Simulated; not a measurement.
The same bond dissociation along the group O, S, Se.

Program: an electronic-structure code. Geometries: PBE0-D4/def2-TZVP. ΔE: electronic, gas phase. CCSD(T)/CBS is the MP2 limit (def2-TZVPP, def2-QZVPP) plus CCSD(T) − MP2 in def2-TZVPP, frozen cores. This one scheme is used for every species. Functionals use def2-TZVPP. B3LYP here is the variant with VWN-RPA as its local correlation; programs differ in this. Open shells (•) are unrestricted, without spin–orbit coupling. For Se outer-core shells are correlated without core-valence functions, which leaves a few kJ/mol of doubt a bond. Scalar relativity is left out up to krypton. Each species was taken in one conformer, which may not be the lowest.

| reaction | HF/CBS(def2) (kJ/mol) | B3LYP-D4 (kJ/mol) | MP2/CBS(def2) (kJ/mol) | r2SCAN-D4 (kJ/mol) | CCSD(T)/CBS(def2) (kJ/mol) |
| --- | --- | --- | --- | --- | --- |
| `CCBO` → `[BH]CC`• + `[OH]`• | 488 | 631 | 681 | 625 | 652 |
| `CCBS` → `[BH]CC`• + `[SH]`• | 348 | 466 | 500 | 468 | 484 |
| `CCB[SeH]` → `[BH]CC`• + `[SeH]`• | 300 | 417 | 456 | 421 | 441 |

Largest T1 diagnostic: 0.012, for `CCBS`.

Wall times of runs on species here (2 to 11 atoms): PBE0-D4/def2-TZVPP single point (7 runs), 0.41 to 5.5 s each on 2 to 4 threads; PBE0-D4/def2-TZVP vibrational analysis (6 runs), 2.7 s to 4.3 min each on 2 threads. They ran on AMD EPYC 7R13 or Arm Neoverse V1 (where recorded). Some hosts were shared with other jobs. The program was a development build.
